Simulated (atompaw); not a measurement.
# Scattering properties, PAW (atompaw) potential for La

atompaw 4.2.0.5 input, output lines left out:

```
La 57
GGA-PBE scalarrelativistic loggrid 2001 logderivrange -7 5 301
6 6 5 4 0 0
6 0 0
6 1 0
5 2 0
4 3 0
0 0 0
c
c
c
c
v
v
c
c
c
v
v
c
c
v
v
3
3.00 2.20 2.40 2.95
n
n
y
-1
n
y
-0.85
n
custom polynom gramschmidtortho sinc
4 1 troulliermartins
2.30
2.85
2.00
3.00
3.00
3.00
0.85
0.85
```

The phase is arctan(r·u′/u) with u = r·R(r), unwrapped; energies in Ry, scanned from -7 to 5 Ry. A pole is an energy at which the radial function vanishes at the test radius. The pseudo phase is shifted by a multiple of π to meet the all-electron one at the reference energy, and phase errors are pseudo minus all-electron; the curves can meet again beyond the range given. Levels narrower than the energy grid can be missing from the lists of poles.

For each channel, where are the poles, and over which energies does the pseudopotential scatter like the atom?

| channel | radius (bohr) | reference energy (Ry) | poles, all-electron | poles, pseudo | unbroken range about the reference energy with phases within 0.05 rad | phase error 1 Ry above the reference energy (rad) |
| --- | --- | --- | --- | --- | --- | --- |
| s | 3.00 | -1.49 | -4.44, 1.31 | -4.44, 0.71, 2.23 | below 0.6 | -0.012 |
| p | 3.00 | -1.17 | -3.08, 2.53 | -3.08, 1.45 | below -0.4 | -0.073 |
| d | 3.00 | -1.72 | -1.02, 4.66 | -1.02, 4.14 | below 1.3 | -0.000 |
| f | 3.00 | -2.01 | -1.96, 1.61 | -1.96, 1.62 | below 3.6 | +0.000 |

Phases in the d channel:

```json
{"E (Ry)": "-7.00", "all-electron": "1.424", "pseudo": "1.424"}
{"E (Ry)": "-6.76", "all-electron": "1.421", "pseudo": "1.421"}
{"E (Ry)": "-6.52", "all-electron": "1.417", "pseudo": "1.417"}
{"E (Ry)": "-6.28", "all-electron": "1.413", "pseudo": "1.413"}
{"E (Ry)": "-6.04", "all-electron": "1.408", "pseudo": "1.408"}
{"E (Ry)": "-5.80", "all-electron": "1.403", "pseudo": "1.403"}
{"E (Ry)": "-5.56", "all-electron": "1.397", "pseudo": "1.397"}
{"E (Ry)": "-5.32", "all-electron": "1.391", "pseudo": "1.391"}
{"E (Ry)": "-5.08", "all-electron": "1.384", "pseudo": "1.384"}
{"E (Ry)": "-4.84", "all-electron": "1.377", "pseudo": "1.377"}
{"E (Ry)": "-4.60", "all-electron": "1.368", "pseudo": "1.368"}
{"E (Ry)": "-4.36", "all-electron": "1.357", "pseudo": "1.357"}
{"E (Ry)": "-4.12", "all-electron": "1.345", "pseudo": "1.345"}
{"E (Ry)": "-3.88", "all-electron": "1.331", "pseudo": "1.331"}
{"E (Ry)": "-3.64", "all-electron": "1.313", "pseudo": "1.313"}
{"E (Ry)": "-3.40", "all-electron": "1.290", "pseudo": "1.290"}
{"E (Ry)": "-3.16", "all-electron": "1.259", "pseudo": "1.259"}
{"E (Ry)": "-2.92", "all-electron": "1.216", "pseudo": "1.216"}
{"E (Ry)": "-2.68", "all-electron": "1.149", "pseudo": "1.149"}
{"E (Ry)": "-2.44", "all-electron": "1.028", "pseudo": "1.028"}
{"E (Ry)": "-2.20", "all-electron": "0.754", "pseudo": "0.753"}
{"E (Ry)": "-1.96", "all-electron": "-0.044", "pseudo": "-0.044"}
{"E (Ry)": "-1.72", "all-electron": "-0.997", "pseudo": "-0.997"}
{"E (Ry)": "-1.48", "all-electron": "-1.346", "pseudo": "-1.346"}
{"E (Ry)": "-1.24", "all-electron": "-1.492", "pseudo": "-1.492"}
{"E (Ry)": "-1.00", "all-electron": "-1.575", "pseudo": "-1.575"}
{"E (Ry)": "-0.76", "all-electron": "-1.633", "pseudo": "-1.633"}
{"E (Ry)": "-0.52", "all-electron": "-1.680", "pseudo": "-1.680"}
{"E (Ry)": "-0.28", "all-electron": "-1.723", "pseudo": "-1.723"}
{"E (Ry)": "-0.04", "all-electron": "-1.768", "pseudo": "-1.768"}
{"E (Ry)": "0.20", "all-electron": "-1.819", "pseudo": "-1.819"}
{"E (Ry)": "0.44", "all-electron": "-1.884", "pseudo": "-1.885"}
{"E (Ry)": "0.68", "all-electron": "-1.975", "pseudo": "-1.979"}
{"E (Ry)": "0.92", "all-electron": "-2.119", "pseudo": "-2.130"}
{"E (Ry)": "1.16", "all-electron": "-2.382", "pseudo": "-2.412"}
{"E (Ry)": "1.40", "all-electron": "-2.896", "pseudo": "-2.972"}
{"E (Ry)": "1.64", "all-electron": "-3.589", "pseudo": "-3.680"}
{"E (Ry)": "1.88", "all-electron": "-4.044", "pseudo": "-4.105"}
{"E (Ry)": "2.12", "all-electron": "-4.274", "pseudo": "-4.316"}
{"E (Ry)": "2.36", "all-electron": "-4.402", "pseudo": "-4.435"}
{"E (Ry)": "2.60", "all-electron": "-4.482", "pseudo": "-4.510"}
{"E (Ry)": "2.84", "all-electron": "-4.537", "pseudo": "-4.562"}
{"E (Ry)": "3.08", "all-electron": "-4.577", "pseudo": "-4.602"}
{"E (Ry)": "3.32", "all-electron": "-4.608", "pseudo": "-4.633"}
{"E (Ry)": "3.56", "all-electron": "-4.633", "pseudo": "-4.660"}
{"E (Ry)": "3.80", "all-electron": "-4.655", "pseudo": "-4.683"}
{"E (Ry)": "4.04", "all-electron": "-4.673", "pseudo": "-4.704"}
{"E (Ry)": "4.28", "all-electron": "-4.689", "pseudo": "-4.724"}
{"E (Ry)": "4.52", "all-electron": "-4.704", "pseudo": "-4.744"}
{"E (Ry)": "4.76", "all-electron": "-4.718", "pseudo": "-4.766"}
{"E (Ry)": "5.00", "all-electron": "-4.732", "pseudo": "-4.790"}
```

Timing: the atompaw run behind this took 4.3 s of wall time on one thread (processor not recorded).
